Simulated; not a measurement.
The gradient vanishes at this geometry of O4Si4.

```xyz
8

Si     2.3813     0.0000     0.0001
O      1.3392     1.3392    -0.0001
Si     0.0000     2.3813     0.0001
O     -1.3392     1.3392    -0.0001
Si    -2.3813     0.0000     0.0001
O     -1.3392    -1.3392    -0.0001
Si     0.0000    -2.3813     0.0001
O      1.3392    -1.3392    -0.0001
```
Charge 0, spin multiplicity 1.

Minimum or saddle, according to PBE/def2-SVP, restricted?

First-order saddle, 53i cm⁻¹. Harmonic wavenumbers (cm⁻¹): 53i, 35, 35, 48, 73, 145 (the lowest ones). The lowest imaginary mode moves mainly Si1, Si3, Si7, Si5. Stepping along it and relaxing lowers the energy by 2.77 kcal/mol: the network is kept, and the end is three-dimensional, 8 bonds (4 O with 2 neighbours, 4 Si with 2 neighbours) (that point against this one: another conformation or arrangement), and the point group is then D2d (minimum). The multiplicity was held at 1; other spin states were not compared, and one may lie lower.
